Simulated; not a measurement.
## Molecular dynamics, step by step

CH4BFO, singlet, PBE0-D4/6-31G. Settings (timestep in fs, temperature in K, friction in 1/fs; T counts 24 degrees of freedom, while the starting velocities carry no drift of the centre of mass, so T starts below the set value):

```yaml
hamiltonian: {xc: pbe0, dispersion: d4}
md: {n_steps: 60, timestep: 0.5, temperature: 500, ensemble: nvt_langevin, seed: 667, friction: 0.002, initial_velocities: maxwell_boltzmann}
```

Start, the saddle point found with PBE0-D4 in triple zeta (not stationary at another level):

```tsv
atom	x (Å)	y (Å)	z (Å)
B1	-0.9374	-0.0976	-0.4715
C2	0.6223	0.1408	0.4347
O3	-0.7672	-0.7919	-1.5252
H4	0.3369	-0.4937	-0.6778
F5	-1.9017	0.5180	0.1889
H6	1.6291	-0.2226	0.1915
H7	0.6675	1.2282	0.4586
H8	0.3506	-0.2810	1.4008
```

```csv
step,time (fs),potential energy less the start (meV),kinetic energy (meV),T (K)
0,0.00,0.0,452.4,438
4,2.00,113.2,352.8,341
8,4.00,105.0,358.5,347
12,6.00,24.2,452.6,438
16,8.00,80.0,384.9,372
20,10.00,-224.5,720.9,697
24,12.00,-340.1,858.2,830
28,14.00,-382.5,926.8,896
32,16.00,-696.4,1260.0,1218
36,18.00,-863.8,1397.6,1352
40,20.00,-1014.0,1590.1,1538
44,22.00,-1298.7,1905.5,1843
48,24.00,-1262.7,1830.9,1771
52,26.00,-1421.1,1963.0,1898
56,28.00,-1630.9,2153.3,2082
60,30.00,-1585.7,2072.3,2004
```

Step 12, positions (Å) and forces (eV/Å):

| atom | x | y | z | Fx | Fy | Fz |
| --- | --- | --- | --- | --- | --- | --- |
| B1 | -0.937 | -0.113 | -0.466 | -0.076 | -0.825 | -1.966 |
| C2 | 0.641 | 0.187 | 0.422 | 2.235 | 0.726 | 1.267 |
| O3 | -0.783 | -0.819 | -1.509 | -0.359 | -0.339 | -0.448 |
| H4 | 0.488 | -0.440 | -0.466 | -0.505 | -0.348 | -1.068 |
| F5 | -1.921 | 0.507 | 0.169 | -0.746 | 0.848 | 1.218 |
| H6 | 1.695 | -0.033 | 0.125 | 0.038 | -0.177 | 0.812 |
| H7 | 0.722 | 1.255 | 0.504 | -0.711 | 0.611 | -0.488 |
| H8 | 0.412 | -0.241 | 1.372 | 0.123 | -0.496 | 0.671 |

Step 24, positions (Å) and forces (eV/Å):

```csv
atom,x,y,z,Fx,Fy,Fz
B1,-0.945,-0.143,-0.507,-2.069,0.610,0.223
C2,0.715,0.242,0.444,2.096,-0.317,1.364
O3,-0.805,-0.851,-1.511,-0.093,-1.023,-1.489
H4,0.577,-0.435,-0.474,0.001,0.762,0.712
F5,-1.950,0.504,0.173,1.091,-0.109,0.189
H6,1.837,0.132,0.302,-0.766,0.294,0.336
H7,0.563,1.355,0.436,-0.216,-1.218,-0.044
H8,0.523,-0.290,1.435,-0.044,1.001,-1.291
```

Step 52, positions (Å) and forces (eV/Å):

| atom | x | y | z | Fx | Fy | Fz |
| --- | --- | --- | --- | --- | --- | --- |
| B1 | -1.245 | -0.216 | -0.688 | -0.800 | -0.382 | -0.324 |
| C2 | 1.009 | 0.374 | 0.568 | -0.052 | 1.165 | 0.336 |
| O3 | -0.850 | -0.968 | -1.574 | 0.036 | 0.300 | 0.238 |
| H4 | 1.132 | -0.345 | -0.308 | 0.102 | 1.262 | 1.157 |
| F5 | -1.941 | 0.485 | 0.197 | 0.260 | -0.070 | -0.171 |
| H6 | 1.985 | 0.933 | 0.883 | -1.644 | -1.512 | -0.486 |
| H7 | 0.268 | 1.221 | 0.399 | 0.996 | -0.696 | -0.582 |
| H8 | 0.482 | -0.138 | 1.408 | 1.101 | -0.066 | -0.167 |

Last step (60):

B1  (-1.376, -0.245, -0.767)
C2  (1.087, 0.425, 0.613)
O3  (-0.858, -0.990, -1.583)
H4  (1.432, -0.227, -0.132)
F5  (-1.923, 0.473, 0.206)
H6  (1.846, 1.026, 0.983)
H7  (0.386, 1.187, 0.338)
H8  (0.642, -0.142, 1.380)
(Å)

The run took about 41 s on 2 CPU threads of an Arm Neoverse V2 (shared host).
